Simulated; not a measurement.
From O to Se: the atomisation energy (no zero-point term)

Gas-phase molecules, one atom swapped for its congeners: AlH(CH3)2(OH2); AlH(CH3)2(SH2); AlH(CH3)2(SeH2). All are singlets with charge 0.

Shapes, held fixed at every level: PBE0-D4/def2-TZVP. Flexible molecules stand in one conformer, not always the lowest. Programs: an electronic-structure code. Values in eV.

| level | AlH(CH3)2(OH2) | AlH(CH3)2(SH2) | AlH(CH3)2(SeH2) |
| --- | --- | --- | --- |
| HF/def2-SVP | 35.19 | 33.55 | 32.79 |
| r2SCAN-D4/def2-TZVPP | 46.61 | 44.28 | 43.43 |
| BHLYP-D4/def2-TZVPP | 45.51 | 43.39 | 42.54 |
| PBE0-D4/def2-TZVPP | 46.27 | 44.01 | 43.14 |
| MP2/def2-SVP | 44.44 | 41.79 | 41.00 |
| CCSD/def2-TZVPP | 45.17 | 42.79 | 42.02 |
| CCSD(T)/def2-TZVPP | 45.64 | 43.25 | 42.48 |

At CCSD(T)/def2-TZVPP the atomisation energy falls at every step, from 45.64 to 42.48 eV. Every level shows the same order. Relativity is left out for Se. Outer-core shells of Se are correlated, in sets that cover them unevenly. Spin-orbit coupling, which grows down the group, is left out (summed over each molecule's free atoms 0.03, 0.04, 0.13 eV). Coupled cluster in double- or triple-zeta sets underbinds by a few per cent against its basis-set limit. CCSD also lacks the triples, which bind further.

Cost: 15 timed runs behind this (inputs of 13 atoms) took 3.7 s to 4.9 min of wall time each (median 6 s), on 2 to 4 threads of AMD EPYC 7R13 or Arm Neoverse V1 (where recorded), plus one NVIDIA H100 GPU for one of the runs. Some hosts and some GPUs were shared, so the times are rough. The program was a development build.
